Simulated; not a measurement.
Born–Oppenheimer molecular dynamics of C$_{2}$H$_{7}$BO$_{2}$S (13 atoms, charge 0, multiplicity 1). It starts from a relaxed structure.

Computed with an electronic-structure code, RKS BHLYP-D4/STO-3G.

* ensemble: NVE (Milne-controlled integrator)
* time step: 0.5 fs
* steps asked: 250
* starting velocities drawn for: 100 K
* seed: 61228

Frames 5 fs apart, positions in Å, forces in eV/Å.

Velocities at 50.0 fs (Å/ps):

```
B 0.01 0.37 2.15
S -0.48 -1.71 0.95
C 1.34 -0.15 -2.30
O -0.39 3.40 -1.19
O 0.16 -1.06 1.55
C 0.92 -0.41 0.29
H -7.85 -7.01 -4.20
H -4.14 13.93 -1.87
H 0.65 -2.31 2.19
H 5.08 7.75 -5.12
H 5.32 -2.20 -12.42
H -10.05 9.19 0.92
H 2.98 0.57 -14.55
```

```xyz
13
Properties=species:S:1:pos:R:3:forces:R:3 time_fs=50.0 energy_less_start_eV=0.058 T=59
B 0.552 -2.212 0.546 -0.76 -0.01 -0.37
S -0.690 -1.419 -0.364 0.55 0.11 0.08
C 0.211 0.182 -0.829 -0.24 -0.64 -0.03
O 0.454 0.263 -2.230 -0.04 -0.24 -0.24
O -0.597 1.315 -0.504 -0.31 0.36 0.22
C -0.611 1.512 0.929 0.45 0.39 -0.19
H 1.537 -1.671 0.738 0.69 0.21 0.18
H 0.373 -3.277 0.956 -0.09 -0.13 0.09
H 1.198 0.184 -0.319 -0.08 0.06 -0.01
H -0.484 0.295 -2.608 0.17 0.11 -0.04
H -1.098 2.472 1.110 -0.25 0.10 0.07
H 0.415 1.583 1.314 0.10 -0.07 0.19
H -1.137 0.721 1.471 -0.19 -0.25 0.06
13
Properties=species:S:1:pos:R:3:forces:R:3 time_fs=55.0 energy_less_start_eV=0.062 T=56
B 0.544 -2.207 0.551 0.50 0.07 0.10
S -0.690 -1.427 -0.359 0.41 0.45 -0.21
C 0.214 0.175 -0.840 -0.75 -0.30 0.12
O 0.454 0.278 -2.237 0.31 -0.31 -0.26
O -0.597 1.312 -0.496 0.16 0.14 -0.39
C -0.604 1.514 0.927 -0.18 0.24 0.32
H 1.581 -1.679 0.739 -0.47 -0.32 -0.04
H 0.337 -3.268 0.976 0.02 0.07 0.04
H 1.192 0.179 -0.319 0.07 0.01 -0.10
H -0.469 0.347 -2.639 -0.01 0.08 0.16
H -1.117 2.480 1.071 -0.11 -0.32 0.25
H 0.413 1.613 1.351 -0.17 -0.23 -0.08
H -1.151 0.690 1.432 0.23 0.43 0.09
13
Properties=species:S:1:pos:R:3:forces:R:3 time_fs=60.0 energy_less_start_eV=0.048 T=66
B 0.541 -2.202 0.557 -0.15 -0.67 0.22
S -0.687 -1.431 -0.356 0.19 0.53 -0.37
C 0.204 0.163 -0.848 -0.21 0.16 0.13
O 0.459 0.288 -2.248 0.16 -0.40 0.07
O -0.596 1.311 -0.493 0.21 0.10 -0.52
C -0.600 1.521 0.928 -0.45 -0.13 0.14
H 1.575 -1.728 0.740 0.25 0.18 0.02
H 0.304 -3.251 1.007 0.05 0.16 -0.04
H 1.192 0.176 -0.339 -0.08 -0.08 -0.05
H -0.459 0.418 -2.641 -0.15 0.08 0.01
H -1.165 2.443 1.088 0.08 0.25 0.16
H 0.397 1.600 1.378 0.22 0.12 -0.10
H -1.138 0.714 1.430 -0.10 -0.31 0.32
13
Properties=species:S:1:pos:R:3:forces:R:3 time_fs=65.0 energy_less_start_eV=0.052 T=64
B 0.539 -2.208 0.568 0.30 0.07 0.09
S -0.683 -1.432 -0.355 -0.02 0.32 -0.34
C 0.189 0.153 -0.855 0.39 0.32 -0.07
O 0.464 0.293 -2.259 -0.68 -0.32 0.19
O -0.592 1.312 -0.498 -0.15 0.24 0.02
C -0.605 1.525 0.934 -0.33 -0.57 0.65
H 1.597 -1.752 0.741 -0.17 0.03 -0.07
H 0.275 -3.222 1.042 -0.04 -0.34 0.14
H 1.183 0.155 -0.366 0.04 -0.05 0.19
H -0.458 0.505 -2.630 0.31 -0.02 0.00
H -1.188 2.438 1.135 0.33 -0.01 -0.21
H 0.408 1.608 1.374 -0.20 0.17 -0.27
H -1.124 0.704 1.476 0.22 0.14 -0.32
13
Properties=species:S:1:pos:R:3:forces:R:3 time_fs=70.0 energy_less_start_eV=0.056 T=61
B 0.539 -2.216 0.580 -0.18 -0.40 0.24
S -0.679 -1.431 -0.357 -0.12 -0.04 -0.17
C 0.182 0.150 -0.861 0.66 0.37 0.11
O 0.462 0.292 -2.265 -0.16 -0.40 0.42
O -0.590 1.317 -0.502 -0.36 0.16 0.39
C -0.615 1.520 0.948 0.58 0.02 -0.82
H 1.601 -1.760 0.732 -0.13 -0.03 0.00
H 0.247 -3.237 1.090 0.23 0.46 -0.28
H 1.174 0.127 -0.360 -0.05 0.12 0.02
H -0.425 0.596 -2.630 -0.19 0.07 -0.10
H -1.158 2.447 1.145 -0.26 0.05 -0.11
H 0.405 1.651 1.328 0.21 -0.08 0.18
H -1.086 0.693 1.481 -0.23 -0.28 0.13
13
Properties=species:S:1:pos:R:3:forces:R:3 time_fs=75.0 energy_less_start_eV=0.075 T=47
B 0.537 -2.228 0.595 -0.38 0.90 -0.66
S -0.676 -1.429 -0.360 -0.01 -0.25 0.05
C 0.186 0.154 -0.866 0.09 0.39 0.31
O 0.455 0.286 -2.267 -0.20 -0.18 0.03
O -0.593 1.323 -0.501 -0.19 -0.21 0.25
C -0.615 1.514 0.950 0.64 0.05 -0.54
H 1.587 -1.767 0.724 0.22 0.07 0.10
H 0.254 -3.208 1.105 -0.12 -0.65 0.26
H 1.163 0.124 -0.345 0.17 0.17 -0.06
H -0.399 0.689 -2.635 0.11 -0.13 0.25
H -1.169 2.450 1.126 -0.15 -0.37 0.05
H 0.421 1.677 1.309 -0.31 -0.24 0.16
H -1.073 0.656 1.488 0.12 0.44 -0.20
13
Properties=species:S:1:pos:R:3:forces:R:3 time_fs=80.0 energy_less_start_eV=0.054 T=62
B 0.527 -2.227 0.601 0.18 -0.26 0.23
S -0.673 -1.429 -0.363 0.01 -0.02 0.01
C 0.194 0.165 -0.865 0.15 0.19 0.45
O 0.446 0.277 -2.268 -0.10 -0.10 0.08
O -0.598 1.327 -0.497 0.16 -0.42 -0.29
C -0.604 1.509 0.939 -0.12 0.12 -0.31
H 1.601 -1.767 0.736 -0.44 -0.16 0.01
H 0.253 -3.251 1.137 0.15 0.73 -0.49
H 1.179 0.159 -0.346 -0.05 0.03 -0.07
H -0.372 0.766 -2.599 -0.06 -0.05 0.05
H -1.219 2.394 1.120 0.05 0.20 0.14
H 0.406 1.659 1.334 0.24 0.15 0.12
H -1.056 0.670 1.472 -0.16 -0.41 0.09
13
Properties=species:S:1:pos:R:3:forces:R:3 time_fs=85.0 energy_less_start_eV=0.077 T=46
B 0.517 -2.225 0.606 -0.20 0.80 -0.64
S -0.669 -1.430 -0.366 0.18 0.28 -0.01
C 0.204 0.180 -0.855 0.04 -0.33 0.06
O 0.436 0.266 -2.267 -0.23 0.08 0.23
O -0.602 1.325 -0.497 0.35 -0.17 -0.54
C -0.595 1.505 0.926 -0.60 -0.27 1.19
H 1.561 -1.782 0.758 0.50 0.33 0.12
H 0.265 -3.212 1.101 -0.34 -0.88 0.33
H 1.195 0.200 -0.357 0.04 -0.13 0.18
H -0.353 0.826 -2.552 -0.07 -0.03 -0.19
H -1.250 2.363 1.141 0.34 0.07 -0.06
H 0.410 1.665 1.372 -0.27 0.09 -0.41
H -1.051 0.637 1.452 0.26 0.18 -0.26
13
Properties=species:S:1:pos:R:3:forces:R:3 time_fs=90.0 energy_less_start_eV=0.071 T=50
B 0.507 -2.214 0.604 0.62 -0.73 0.60
S -0.665 -1.428 -0.369 0.04 0.57 -0.22
C 0.215 0.189 -0.844 -0.05 -0.57 -0.19
O 0.422 0.257 -2.264 -0.21 0.25 0.14
O -0.601 1.320 -0.504 0.23 0.23 -0.15
C -0.597 1.497 0.930 -0.31 0.13 -0.13
H 1.576 -1.750 0.798 -0.60 -0.20 -0.06
H 0.228 -3.267 1.088 0.22 0.85 -0.42
H 1.208 0.213 -0.338 -0.14 -0.14 0.01
H -0.337 0.871 -2.539 0.15 -0.21 -0.01
H -1.226 2.361 1.154 -0.23 0.11 0.00
H 0.397 1.694 1.341 0.41 -0.06 -0.01
H -1.012 0.607 1.405 -0.14 -0.22 0.44
13
Properties=species:S:1:pos:R:3:forces:R:3 time_fs=95.0 energy_less_start_eV=0.084 T=41
B 0.506 -2.212 0.608 -0.37 0.61 -0.52
S -0.660 -1.422 -0.373 0.10 0.39 -0.17
C 0.224 0.186 -0.837 -0.63 -0.49 -0.34
O 0.406 0.250 -2.257 0.58 -0.20 0.07
O -0.596 1.319 -0.513 -0.03 0.24 0.52
C -0.604 1.491 0.936 0.48 0.03 -0.22
H 1.517 -1.736 0.838 0.63 0.24 0.18
H 0.218 -3.223 1.023 -0.13 -0.96 0.46
H 1.203 0.196 -0.313 0.09 0.00 -0.09
H -0.316 0.889 -2.536 -0.27 0.13 0.06
H -1.234 2.365 1.165 -0.05 -0.34 -0.02
H 0.428 1.706 1.291 -0.45 -0.19 0.06
H -0.983 0.569 1.427 0.06 0.54 0.02
13
Properties=species:S:1:pos:R:3:forces:R:3 time_fs=100.0 energy_less_start_eV=0.085 T=40
B 0.502 -2.205 0.608 0.38 -0.67 0.63
S -0.654 -1.414 -0.379 -0.19 0.02 -0.17
C 0.222 0.175 -0.836 -0.36 -0.09 -0.04
O 0.397 0.242 -2.251 0.20 0.19 -0.35
O -0.591 1.320 -0.515 -0.10 -0.11 0.64
C -0.604 1.486 0.935 0.10 0.15 -0.58
H 1.530 -1.700 0.900 -0.53 -0.33 -0.19
H 0.209 -3.284 1.013 0.35 0.84 -0.23
H 1.206 0.176 -0.311 -0.07 0.08 -0.17
H -0.322 0.908 -2.512 0.14 -0.21 0.11
H -1.264 2.322 1.172 -0.04 0.24 -0.02
H 0.412 1.690 1.270 0.34 0.28 0.40
H -0.958 0.604 1.472 -0.23 -0.39 -0.04
13
Properties=species:S:1:pos:R:3:forces:R:3 time_fs=105.0 energy_less_start_eV=0.086 T=39
B 0.502 -2.205 0.617 -0.32 0.57 -0.37
S -0.650 -1.405 -0.386 -0.27 -0.64 0.12
C 0.213 0.161 -0.836 0.06 0.35 -0.02
O 0.392 0.236 -2.249 0.15 0.11 -0.31
O -0.588 1.320 -0.508 0.09 -0.30 0.26
C -0.601 1.483 0.927 0.10 0.26 0.98
H 1.481 -1.709 0.937 0.54 0.28 0.05
H 0.252 -3.249 0.987 -0.23 -0.79 0.31
H 1.204 0.174 -0.339 0.07 0.03 0.11
H -0.325 0.905 -2.478 -0.09 0.03 -0.26
H -1.290 2.308 1.170 0.26 -0.02 -0.18
H 0.416 1.721 1.318 -0.49 0.00 -0.19
H -0.965 0.595 1.487 0.13 0.12 -0.51
```

Of the whole run (125 fs, mean temperature of the second half 49 K): The conserved energy stayed within 0.0073 meV per atom of its start (net change -0.00015 meV per atom), so the integration is sound. The temperature averaged 0.49 of the 100 K drawn at the start: a run that starts near a minimum puts about half its kinetic energy into the potential. A run of 0.12 ps of so small a system gives no equilibrium averages. Limits of this set-up: minimal basis.

Time of the run: 8.9 min on 1 thread of Arm Neoverse V1, on a shared host, peak memory 0.096 GiB.
